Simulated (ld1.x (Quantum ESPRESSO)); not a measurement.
## Scattering properties, ultrasoft potential for indium (In)

In (Z = 49), ultrasoft, made with ld1.x (Quantum ESPRESSO) 7.5 (PBE, scalar-relativistic). Core [Ar] 3d10, reference 4s2 4p6 4d10 5s2 5p0 (charge +1). Waves: 4s (bound): rcut 1.10, rcutus 1.20 bohr; 5s (bound): rcut 1.10, rcutus 1.20 bohr; 4p (bound): rcut 1.45, rcutus 1.55 bohr; 5p (bound, empty): rcut 1.45, rcutus 1.55 bohr; 4d (bound): rcut 1.50, rcutus 2.10 bohr; 4d channel at 1.1 Ry: rcut 1.50, rcutus 2.10 bohr. Local part: all-electron potential smoothed inside 1.05 bohr (lloc = -1). Core correction: a·sin(br)/r model core inside 0.70 bohr. Augmentation charge: PSQ, inside the norm-conserving radii.

The phase is arctan(r·u′/u) with u = r·R(r), unwrapped; energies in Ry, scanned from -11 to 5 Ry. A pole is an energy at which the radial function vanishes at the test radius. The pseudo phase is shifted by a multiple of π to meet the all-electron one at the reference energy, and phase errors are pseudo minus all-electron; the curves can meet again beyond the range given. Levels narrower than the energy grid can be missing from the lists of poles. n/a: not evaluated, since a narrow level or a reset projector energy made the automatic matching unsafe.

Q: For each channel, where are the poles, and over which energies does the pseudopotential scatter like the atom?

A:

```json
{"channel": "s", "radius (bohr)": "2.29", "reference energy (Ry)": "-1.10", "poles, all-electron": "1.76", "poles, pseudo": "1.75", "unbroken range about the reference energy with phases within 0.05 rad": "n/a", "phase error 1 Ry above the reference energy (rad)": "n/a"}
{"channel": "p", "radius (bohr)": "2.29", "reference energy (Ry)": "-0.62", "poles, all-electron": "-6.25, 3.32", "poles, pseudo": "-6.25, 3.22", "unbroken range about the reference energy with phases within 0.05 rad": "the whole range", "phase error 1 Ry above the reference energy (rad)": "-0.002"}
{"channel": "d", "radius (bohr)": "2.29", "reference energy (Ry)": "-1.92", "poles, all-electron": "-1.67", "poles, pseudo": "-1.67", "unbroken range about the reference energy with phases within 0.05 rad": "the whole range", "phase error 1 Ry above the reference energy (rad)": "-0.001"}
```

The ghost test of this file was not conclusive. Its overlap operator is not positive definite in a basis up to 400 Ry (lowest eigenvalue p -0.15), so the file is unfit for use: the generalised eigenproblem breaks down once the basis is large enough, and its test numbers describe a broken file.

Phases in the p channel:

```json
{"E (Ry)": "-11.00", "all-electron": "1.428", "pseudo": "1.428"}
{"E (Ry)": "-10.52", "all-electron": "1.424", "pseudo": "1.424"}
{"E (Ry)": "-10.04", "all-electron": "1.420", "pseudo": "1.420"}
{"E (Ry)": "-9.56", "all-electron": "1.415", "pseudo": "1.415"}
{"E (Ry)": "-9.08", "all-electron": "1.410", "pseudo": "1.409"}
{"E (Ry)": "-8.60", "all-electron": "1.403", "pseudo": "1.403"}
{"E (Ry)": "-8.12", "all-electron": "1.396", "pseudo": "1.396"}
{"E (Ry)": "-7.64", "all-electron": "1.387", "pseudo": "1.387"}
{"E (Ry)": "-7.16", "all-electron": "1.374", "pseudo": "1.373"}
{"E (Ry)": "-6.68", "all-electron": "1.342", "pseudo": "1.341"}
{"E (Ry)": "-6.20", "all-electron": "-1.651", "pseudo": "-1.651"}
{"E (Ry)": "-5.72", "all-electron": "-1.752", "pseudo": "-1.752"}
{"E (Ry)": "-5.24", "all-electron": "-1.775", "pseudo": "-1.775"}
{"E (Ry)": "-4.76", "all-electron": "-1.793", "pseudo": "-1.793"}
{"E (Ry)": "-4.28", "all-electron": "-1.812", "pseudo": "-1.812"}
{"E (Ry)": "-3.80", "all-electron": "-1.834", "pseudo": "-1.835"}
{"E (Ry)": "-3.32", "all-electron": "-1.862", "pseudo": "-1.862"}
{"E (Ry)": "-2.84", "all-electron": "-1.897", "pseudo": "-1.898"}
{"E (Ry)": "-2.36", "all-electron": "-1.947", "pseudo": "-1.947"}
{"E (Ry)": "-1.88", "all-electron": "-2.020", "pseudo": "-2.020"}
{"E (Ry)": "-1.40", "all-electron": "-2.140", "pseudo": "-2.140"}
{"E (Ry)": "-0.92", "all-electron": "-2.365", "pseudo": "-2.365"}
{"E (Ry)": "-0.44", "all-electron": "-2.847", "pseudo": "-2.847"}
{"E (Ry)": "0.04", "all-electron": "-3.616", "pseudo": "-3.617"}
{"E (Ry)": "0.52", "all-electron": "-4.135", "pseudo": "-4.138"}
{"E (Ry)": "1.00", "all-electron": "-4.379", "pseudo": "-4.382"}
{"E (Ry)": "1.48", "all-electron": "-4.508", "pseudo": "-4.512"}
{"E (Ry)": "1.96", "all-electron": "-4.587", "pseudo": "-4.592"}
{"E (Ry)": "2.44", "all-electron": "-4.642", "pseudo": "-4.647"}
{"E (Ry)": "2.92", "all-electron": "-4.684", "pseudo": "-4.690"}
{"E (Ry)": "3.40", "all-electron": "-4.717", "pseudo": "-4.725"}
{"E (Ry)": "3.88", "all-electron": "-4.747", "pseudo": "-4.757"}
{"E (Ry)": "4.36", "all-electron": "-4.775", "pseudo": "-4.788"}
{"E (Ry)": "4.84", "all-electron": "-4.802", "pseudo": "-4.820"}
```

Run time: the run behind this took 2.4 s on one thread (processor not recorded).
